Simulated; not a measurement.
Reactions of C5H12O2S, SMILES `CCCCS(C)(=O)=O`.

Isolated molecules relaxed with PBE0-D4/def2-TZVP; ΔE leaves out vibrations. CCSD(T)/CBS is the MP2 limit (def2-TZVPP, def2-QZVPP) plus CCSD(T) − MP2 in def2-TZVPP, frozen cores. This one scheme is used for every species, atoms too. For atomizations the MP2-based limit and the directly extrapolated one differ by several kJ/mol either way, and by 10 to 25 for some Ge, Se and Sn compounds, so smaller differences from it don't rank the levels. DFT in def2-TZVPP. No spin–orbit coupling; open shells (•) take unrestricted orbitals. Spin–orbit coupling would lower the free atoms: a little for C, O, S. def2 core potentials past Kr. For Hf, I outer-core shells are correlated without core-valence functions, so the limit isn't a true one: a few kJ/mol of doubt a bond, and 10 to 20 or more in all where bonds break to atoms. One conformer a species, not always the lowest.

| reaction | CCSD(T)/CBS(def2) (kJ/mol) |
| --- | --- |
| `CCCCS(C)(=O)=O` → `CC(C)(C)S(C)(=O)=O` | -20 |
| `CCCCS(C)(=O)=O` + `CPC` → `CCP(C)C` + `CCS(C)(=O)=O` | ? |
| `CCCCS(C)(=O)=O` + `C[NH][Hf]([F])([F])[F]` → `CC[N](C)[Hf]([F])([F])[F]` + `CCS(C)(=O)=O` | 17 |
| `CCCCS(C)(=O)=O` + CH₄ → `CCS(C)(=O)=O` + propane | ? |
| `CCCCS(C)(=O)=O` + `CCCCOC` → `CCCCOCCCC` + `CS(C)(=O)=O` | 0 |
| `CCCCS(C)(=O)=O` + H₂ → `CS(C)(=O)=O` + propane | ? |
| `CCCCS(C)(=O)=O` → 5 C• + 12 H• + 2 O• + S• | 7760 |
| `CCCCS(C)(=O)=O` + H₂ → `CCS(C)(=O)=O` + ethane | -60 |
| `CCCCS(C)(=O)=O` + HI → `CCCI` + `CS(C)(=O)=O` | -4 |

Problem. Fill in the missing values. (Best estimate.)

Solution. Computed: `CCCCS(C)(=O)=O` + `CPC` → `CCP(C)C` + `CCS(C)(=O)=O`: -23.9 kJ/mol; `CCCCS(C)(=O)=O` + CH₄ → `CCS(C)(=O)=O` + propane: +7.6 kJ/mol; `CCCCS(C)(=O)=O` + H₂ → `CS(C)(=O)=O` + propane: -55.8 kJ/mol.

Largest T1 diagnostic: 0.015, for `C[NH][Hf]([F])([F])[F]`.

Wall-clock times of runs on species here (2 to 27 atoms): PBE0-D4/def2-TZVPP single point (16 runs), 0.05 to 9.5 s each on 2 to 5 threads, plus one NVIDIA H100 GPU for 6 of the runs; PBE0-D4/def2-TZVP vibrational analysis (10 runs), 0.15 s to 4.2 min each on 2 to 4 threads, plus one NVIDIA H100 GPU for one of the runs. They ran on various AMD EPYC and Arm Neoverse processors (where recorded). Some hosts and some GPUs were shared, so the times are rough. The program was a development build.
